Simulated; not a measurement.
Coupled-cluster diagnostics for the cluster GaB₇.

Geometry of the singlet (PBE0-D4/def2-SVP):

```xyz
8

Ga   -0.0523    1.7520   -1.5263
B    -0.7474   -1.1569    1.2021
B    -1.5176    0.9014   -0.4234
B     1.8033   -0.5558    0.0478
B     0.8222   -1.3194    0.9619
B     1.4726    0.5921   -0.8808
B     0.0006   -0.0281    0.0229
B    -1.7815   -0.1852    0.5959
```

Correlated methods freeze 16 core orbitals; core or outer-core shells of Ga are correlated, in sets that lack core-valence functions. The geometry of the singlet was relaxed on an unsound state (restricted singlet, unstable towards broken spin symmetry at other levels and untested here). The structure comes from a short search, and lower isomers may exist.

(1) Estimate the CCSD(T) correlation energy, the shares of MP2 and (T), T1 and the reference's ⟨S²⟩ for: charge 0, singlet, own geometry in def2-SVP; charge 1, doublet, vertical in def2-SVP; and the rough time on 4 threads of Arm Neoverse V2 on a shared host.

Results:

(1) 
```
                          state     basis  correlation (eV)  MP2 share (%)  (T) share (%)     T1  ⟨S²⟩ (pure)  wall time                                    remarks
charge 0, singlet, own geometry  def2-SVP           -23.269           93.1            7.2  0.020  0.00 (0.00)       14 s  large T1 (0.020), restricted SCF unstable
    charge 1, doublet, vertical  def2-SVP           -21.773           91.3            6.6  0.024  0.87 (0.75)       38 s              spin-contaminated (⟨S²⟩ 0.87)
```
Customary marks for T1 are 0.02 (closed shells), 0.045 (open shells) and about 0.05 (3d metals). T1 exceeds 0.02 in 2 of 2 rows and 0.045 in 0; the higher it lies, the less the single-reference result can be trusted.
